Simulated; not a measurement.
Starting geometry of a relaxation: GeFCl3, start shape: seesaw, trans Cl/F.

```xyz
5

Ge    -0.2158    -0.3737     0.0875
F     -0.2158    -0.3737     1.8079
Cl    -0.2158    -0.3737    -2.0704
Cl     1.9421    -0.3737     0.0875
Cl    -1.2947     1.4950     0.0875
```
Charge 0, spin multiplicity 1.

Question: Describe the outcome of relaxing it with PBE0/def2-TZVP, restricted.

Answer: After 8 energy evaluations the energy has fallen by 55.1 kcal/mol and the intended bonds are there, in a shape that is tetrahedral. The end point (C3v): minimum.

Final geometry:
```xyz
5

Ge    -0.0133    -0.0230     0.0304
F     -0.5749    -0.9958     1.3217
Cl    -0.5615    -0.9726    -1.7692
Cl     2.0812     0.1262     0.2085
Cl    -0.9314     1.8654     0.2085
```

Bonds are judged by distance (1.2 times the sum of covalent radii, 1.32 for bridging hydrogen, 1.5 where pieces are held stiffly; atoms across a flat four-ring of two O, N, S or halogen bridges, and doubly bridged s-block atoms, are not joined).
